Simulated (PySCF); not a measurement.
A side-by-side comparison of computed properties.

First species: C6H8N2S.
Atom-mapped SMILES: `[CH3:1][c:2]1[n:3][n:4][c:5]([CH:6]2[CH2:7][CH2:8]2)[s:9]1` (hydrogens: H10, H11, H12 on C1; H13 on C6; H14, H15 on C7; H16, H17 on C8)

Geometry (GFN2-xTB, Å), atoms numbered from 1 in this order:
```xyz
17
C6H8N2S angstrom
C      3.3805   -0.7442    0.0862
C      2.0137   -0.2496   -0.1794
N      1.6616    0.4313   -1.2055
N      0.3807    0.7719   -1.2292
C     -0.2963    0.3622   -0.2165
C     -1.7156    0.6155   -0.0239
C     -2.2639    0.8148    1.3670
C     -2.5857   -0.4339    0.6223
S      0.6807   -0.5504    0.9323
H      3.7551   -0.3328    1.0228
H      4.0310   -0.4400   -0.7289
H      3.3834   -1.8305    0.1672
H     -2.1367    1.2042   -0.8286
H     -1.5679    0.7542    2.1904
H     -3.0357    1.5570    1.4978
H     -3.5826   -0.5663    0.2318
H     -2.1093   -1.3515    0.9338
```

Second species: C₆H₈N₂S.
Structure used (GFN2-xTB), in Å, numbered top down from 1:
```xyz
17
C6H8N2S angstrom
C      2.8958   -0.1015    0.2521
S      1.4443    0.9788    0.1272
C      0.1045   -0.1503   -0.0069
C      0.2313   -1.5422   -0.0386
N     -0.8036   -2.3481   -0.1363
N     -2.0110   -1.8822   -0.2105
C     -2.2143   -0.5787   -0.1935
C     -1.1934    0.3637   -0.0927
C     -1.4520    1.8299   -0.0777
H      3.0033   -0.6887   -0.6553
H      2.8108   -0.7380    1.1280
H      3.7444    0.5669    0.3626
H      1.1877   -2.0402    0.0125
H     -3.2479   -0.2693   -0.2643
H     -1.0783    2.2620    0.8505
H     -2.5139    2.0400   -0.1713
H     -0.9147    2.3096   -0.8957
```

Levels: PBE0/pcSseg-1 for dipole moment, HOMO energy, LUMO energy and HOMO–LUMO gap; GFN2-xTB for rotational constant A and rotational constant C. Geometries: GFN2-xTB. Each species is one conformer at its optimised geometry, gas phase, non-relativistic unless stated. Electronic properties by PySCF.

The conformers computed, where there is a choice (atom-mapped SMILES and torsion angles):
- `[CH3:1][c:2]1[n:3][n:4][c:5]([CH:6]2[CH2:7][CH2:8]2)[s:9]1`: N4–C5–C6–C7 -146°
- `[CH3:1][S:2][c:3]1[cH:4][n:5][n:6][cH:7][c:8]1[CH3:9]`: C1–S2–C3–C4 -2°

```json
{"property": "dipole moment", "column X": "3.29 D", "column Y": "4.42 D"}
{"property": "HOMO energy", "column X": "-7.33 eV", "column Y": "-6.48 eV"}
{"property": "LUMO energy", "column X": "-0.93 eV", "column Y": "-1.17 eV"}
{"property": "HOMO–LUMO gap", "column X": "6.40 eV", "column Y": "5.31 eV"}
{"property": "rotational constant A", "column X": "3.778 GHz", "column Y": "2.358 GHz"}
{"property": "rotational constant C", "column X": "0.807 GHz", "column Y": "0.794 GHz"}
```

Question: Which column belongs to which species?

Answer: Column X is the first species and column Y the second. The first has 17 atoms and 74 electrons, the second 17 and 74.

Question: How does each property change from the first species to the second?

Answer: dipole moment +1.13 D; HOMO energy +0.85 eV; LUMO energy -0.24 eV; HOMO–LUMO gap -1.09 eV; rotational constant A -1.420 GHz; rotational constant C -0.013 GHz.

On the first: The dipole matches unit charges of opposite sign 0.69 Å apart (1 e·Å = 4.8032 D). A dipole of 3.29 D is allowed in Cs, and pure rotational transitions are dipole-allowed.

On the second: In atomic units the dipole is 1.74 e·bohr (1 au = 2.5417 D).

Of two timed runs behind this (PBE0/pcSseg-1 NMR shielding; inputs of 17 atoms), the shorter needed 29 s of wall time and the longer 35 s, on one thread of Arm Neoverse V2. The hosts were shared, so the times are rough.
